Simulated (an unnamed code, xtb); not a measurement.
Pulling on the Al1–H2 bond in AlH5Si (SMILES [AlH2][SiH3]) (multiplicity 1 held, fragments rigid). Energies count from the point at 1.583 Å.
Geometry at that point (charge 0, multiplicity 1):
```xyz
7

Al     0.03395    -0.60451    -1.15928
H     -1.28812    -0.73734    -2.02063
H      1.38584    -1.18781    -1.74138
Si    -0.02792     0.52763     1.02391
H     -0.03927     2.00389     0.82697
H      1.14506     0.20807     1.87836
H     -1.25391     0.18491     1.79249
```

```json
[
 {"level": "GFN2-xTB", "energy at R = 5.067 Å (kcal/mol)": "104.22", "cost": "-"},
 {"level": "R-HF/cc-pV(D+d)Z", "energy at R = 5.067 Å (kcal/mol)": "152.91", "cost": "-"},
 {"level": "R-MP2/cc-pV(D+d)Z", "energy at R = 5.067 Å (kcal/mol)": "114.77", "cost": "-"},
 {"level": "R-SCS-MP2/cc-pV(D+d)Z", "energy at R = 5.067 Å (kcal/mol)": "108.02", "cost": "-"},
 {"level": "R-CCSD/cc-pV(D+d)Z", "energy at R = 5.067 Å (kcal/mol)": "89.66", "cost": "-"},
 {"level": "R-CCSD(T)/cc-pV(D+d)Z", "energy at R = 5.067 Å (kcal/mol)": "72.93", "cost": "-"},
 {"level": "U-CCSD(T)/cc-pV(D+d)Z", "energy at R = 5.067 Å (kcal/mol)": "82.00", "cost": "-"},
 {"level": "R-CCSDT/cc-pV(D+d)Z", "energy at R = 5.067 Å (kcal/mol)": "82.42", "cost": "-"},
 {"level": "R-CCSDT(Q)/cc-pV(D+d)Z", "energy at R = 5.067 Å (kcal/mol)": "81.34", "cost": "-"},
 {"level": "CASSCF(2,2)/cc-pV(D+d)Z", "energy at R = 5.067 Å (kcal/mol)": "75.35", "cost": "-"},
 {"level": "SC-NEVPT2 on CASSCF(2,2)/cc-pV(D+d)Z", "energy at R = 5.067 Å (kcal/mol)": "78.99", "cost": "×1"},
 {"level": "FIC-NEVPT4(SD) on CASSCF(2,2)/cc-pV(D+d)Z", "energy at R = 5.067 Å (kcal/mol)": "81.59", "cost": "×1"},
 {"level": "FIC-MRCISD on CASSCF(2,2)/cc-pV(D+d)Z", "energy at R = 5.067 Å (kcal/mol)": "81.57", "cost": "-"},
 {"level": "FIC-MRCISD+Q on CASSCF(2,2)/cc-pV(D+d)Z", "energy at R = 5.067 Å (kcal/mol)": "82.10", "cost": "×1"}
]
```

The rows run from 72.93 (R-CCSD(T)/cc-pV(D+d)Z) to 152.91 kcal/mol (R-HF/cc-pV(D+d)Z). In cc-pV(D+d)Z the value moves R-HF 152.91, R-MP2 114.77, R-CCSD 89.66, R-CCSD(T) 72.93, a shift of -79.98 from R-HF to R-CCSD(T). At this distance the closed-shell reference breaks down: R-CCSD ends too high and R-CCSD(T) too low, which is a failure of these methods and not the bond's true energy (U-CCSD(T) gives 82.00, R-CCSDT(Q) 81.34 and FIC-MRCISD+Q 82.10 kcal/mol).

R- and RO- levels are restricted; in cc, def2 and unpolarised 6-31G sets they are followed outwards from rest. Unrestricted levels (U-) break spin symmetry where that is lower. Active spaces are followed from a long bond inwards. Levels need not reach the same state.

Frozen-core correlation.

Doubts at one or more of the structures used: a restricted determinant that unrestricted orbitals would lower (R-HF/cc-pV(D+d)Z, R-MP2/cc-pV(D+d)Z, R-SCS-MP2/cc-pV(D+d)Z, R-CCSD/cc-pV(D+d)Z, R-CCSD(T)/cc-pV(D+d)Z, R-CCSDT/cc-pV(D+d)Z, R-CCSDT(Q)/cc-pV(D+d)Z); other coupled-cluster roots lie near (R-CCSD/cc-pV(D+d)Z, R-CCSD(T)/cc-pV(D+d)Z, R-CCSDT/cc-pV(D+d)Z, R-CCSDT(Q)/cc-pV(D+d)Z); T1 above 0.05 (R-CCSD/cc-pV(D+d)Z, R-CCSD(T)/cc-pV(D+d)Z, R-CCSDT/cc-pV(D+d)Z, R-CCSDT(Q)/cc-pV(D+d)Z); a spin-contaminated determinant (U-CCSD(T)/cc-pV(D+d)Z).

The values were computed with the unnamed code with Gaussian orbitals; xtb for the GFN methods. Values without a source in brackets are computed. The GFN methods have no spin term and hold the electronic entropy of 300 K.

Costs are rough ratios of core time to FIC-NEVPT4(SD) on CASSCF(2,2)/cc-pV(D+d)Z (about 2.3 s over the structures, on one shared machine); a dash marks a level with no comparable run of its own.
